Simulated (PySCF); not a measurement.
1,1-difluoro-2-methylprop-1-ene (C4H6F2), SMILES CC(C)=C(F)F. Atoms are numbered in the order given.

```xyz
12

C      0.0000    -1.2856    -1.4013
C      0.0000     0.0000    -0.6347
C      0.0000     1.2856    -1.4013
C      0.0000     0.0000     0.6960
F      0.0000     1.0782     1.4530
F      0.0000    -1.0782     1.4530
H      0.8856    -1.3476    -2.0558
H      0.0000    -2.1630    -0.7419
H     -0.8856    -1.3476    -2.0558
H      0.0000     2.1630    -0.7419
H     -0.8856     1.3476    -2.0558
H      0.8856     1.3476    -2.0558
```
Charge 0, spin multiplicity 1.

Coordinates come from a PBE0-D3(BJ)/def2-SVP optimisation.

All values below come from PBE/def2-TZVP in PySCF.

Atomic charges (e):

```tsv
atom	Löwdin	Mulliken	IAO	meta-Löwdin
C1	-0.27	-0.34	-0.43	-0.35
C2	-0.26	-0.11	-0.09	-0.07
C3	-0.27	-0.34	-0.43	-0.35
C4	-0.48	0.33	0.50	0.47
F5	0.24	-0.14	-0.23	-0.22
F6	0.24	-0.14	-0.23	-0.22
H7	0.13	0.12	0.15	0.12
H8	0.13	0.13	0.16	0.13
H9	0.13	0.12	0.15	0.12
H10	0.13	0.13	0.16	0.13
H11	0.13	0.12	0.15	0.12
H12	0.13	0.12	0.15	0.12
```

**Question.** Give the Mayer and Wiberg (Löwdin basis) orders of the bonds. (The exact figures need the calculation; the answer reports its results.)

**Answer.** 
```tsv
bond	Mayer	Wiberg
C1–C2	0.99	1.24
C2–C3	0.99	1.24
C2–C4	1.81	1.85
C4–F5	1.16	1.81
C4–F6	1.16	1.81
C1–H7	0.95	0.89
C1–H8	0.97	0.89
C1–H9	0.95	0.89
C3–H10	0.97	0.89
C3–H11	0.95	0.89
C3–H12	0.95	0.89
```
